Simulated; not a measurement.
Ionisation of the astatine ion At+, [Hg] 6p4, to [Hg] 6p3 as the strength of local exchange is varied. Method: scalar-relativistic Kohn-Sham, Slater X-alpha exchange (alpha = 2/3 is LDA exchange), no correlation, spin-polarised, spherical densities, point nucleus; open shells are filled with parallel spins first (spin-orbit coupling, left out, can overturn this in heavy ions); computed with a radial shooting solver on a logarithmic mesh with Libxc functionals.

| alpha | E(At+) (hartree) | exchange (hartree) | IE (eV) | -e of the level emptied (eV) | <r> of it (bohr) |
|---|---|---|---|---|---|
| 0.556 | -22781.6118 | -324.3130 | 15.385 | 11.580 (6p) | 2.566 |
| 0.667 | -22846.8827 | -390.1880 | 16.377 | 12.563 (6p) | 2.506 |
| 0.744 | -22892.2719 | -436.1054 | 17.087 | 13.269 (6p) | 2.466 |
| 0.879 | -22972.0703 | -517.0451 | 18.371 | 14.555 (6p) | 2.400 |
| 0.948 | -23012.9643 | -558.6282 | 19.046 | 15.235 (6p) | 2.369 |
| 0.954 | -23016.5237 | -562.2510 | 19.106 | 15.295 (6p) | 2.366 |
| 1.015 | -23052.7428 | -599.1444 | 19.715 | 15.910 (6p) | 2.339 |

NIST Atomic Spectra Database: 17.88 eV (semi-empirical). The Delta-SCF value meets it near alpha = 0.83. Open shells are spherical and high-spin; term and fine-structure splittings are not resolved. Spin-orbit splitting is averaged out at the scalar-relativistic level.

Time and hardware: 14 timed runs behind this needed 0.4 to 0.43 s of wall time each (median 0.42 s), on one thread (processor not recorded).
